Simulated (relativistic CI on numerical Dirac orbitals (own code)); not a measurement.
**One change at a time: Lr30+**

Base calculation: Dirac-Coulomb-Breit CI, KLI orbitals optimised for each configuration, QED by a radiative potential, unscaled Slater integrals.

CI space (outside the closed core [Kr] 4d10 4f14): 5s²5p⁶5d⁵, 5s²5p⁶5d⁴5f, 5s²5p⁵5d⁶, 5s²5p⁶5d⁴6p, 5s²5p⁶5d³5f6s, 5s²5p⁶5d³6s6p, 5s²5p⁶5d³6s², 5s²5p⁶5d²5f6s², 5s²5p⁶5d²6s²6p, 5p⁶5d⁷, 5p⁵5d⁸. Double excitations out of closed p, d and f shells are left out; levels of such configurations are missing from the list, as are those of other unlisted configurations, and high levels can miss mixing partners.

The lowest level and the first level of each name with at least 55 % of one term (blank where a level has no safe partner in the second run):

| Level | Base (cm⁻¹) | Shift (cm⁻¹) |
| --- | --- | --- |
| 5s²5p⁶5d⁵ ²D5/2 | 0 | 0 |
| 5s²5p⁶5d⁵ ²D3/2 | 253812 | 0 |
| 5s²5p⁶5d⁵ ⁴G9/2 | 354438 | 0 |
| 5s²5p⁶5d⁵ ⁴D1/2 | 362413 | 0 |
| 5s²5p⁶5d⁵ ²I13/2 | 365569 | 0 |
| 5s²5p⁶5d⁵ ²G7/2 | 390618 | 0 |
| 5s²5p⁶5d⁵ ⁴F5/2 | 392197 | 0 |
| 5s²5p⁶5d⁵ ²P3/2 | 464254 | 0 |
| 5s²5p⁵5d⁶ ⁴H°13/2 | 1419709 | +1010 |
| 5s²5p⁵5d⁶ ⁴I°15/2 | 1448849 | +1007 |

At this charge energies of transitions that change n are usually good to better than 1 %, and those within a shell (Δn = 0) to a few per cent. Terms inside the open d or f shell come out 10 to 20 % too wide with unscaled integrals.

Problem. One thing was changed in a second run, which moved the levels as shown. Which?
A. Breit term removed
B. P86 correlation estimate
C. configuration mixing switched off
D. QED terms removed

Solution. B. P86 correlation estimate. A correlation estimate moves all levels of a configuration together before mixing; mixed levels move by a weighted share.

LS names give the leading component of a level, which can be under half, so a name can repeat, a term be missing and a line seem to break the LS rules.

Timing: two timed runs behind this took 1.7 s of wall time each, on one thread of Intel Xeon Platinum 8375C (Ice Lake). The hosts were shared, so the times are rough.
